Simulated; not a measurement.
Here is a job for the program.
Input:
```yaml
crystal:
  periodic: [false, false, false]
  atoms:
    - {symbol: C, position_ang: [-0.01011930, 0.88481522, -0.03777061]}
    - {symbol: C, position_ang: [0.76315111, -0.35067630, 0.05689274]}
    - {symbol: C, position_ang: [-0.75522711, -0.36829202, 0.05102229]}
    - {symbol: H, position_ang: [-0.01634672, 1.66492132, -0.76796371]}
    - {symbol: H, position_ang: [1.31462689, -0.70645278, -0.80771786]}
    - {symbol: H, position_ang: [1.25200813, -0.59394256, 0.99113267]}
    - {symbol: H, position_ang: [-1.24551713, -0.62291802, 0.98147659]}
    - {symbol: H, position_ang: [-1.29159938, -0.73668936, -0.81779420]}
basis:
  gaussian:
    orbitals: def2-SVP
    fitting: {mean_field: cc-pVTZ-JKFIT, correlation: cc-pVTZ-RIFIT}
magnetization: {spin_polarized: true, initial_magnetization: 1}
correlation: {method: mp2}
```

Q: What is the computed total energy (MP2/def2-SVP)?

A: -3176.1623 eV

Q: Predict the MP2 correlation energy from MP2/def2-SVP.

A: -0.3887 Eh

Q: What is the computed SCF-reference <S^2> (MP2/def2-SVP)?

A: 0.760

Q: What is the computed number of basis functions (MP2/def2-SVP)?

A: 67
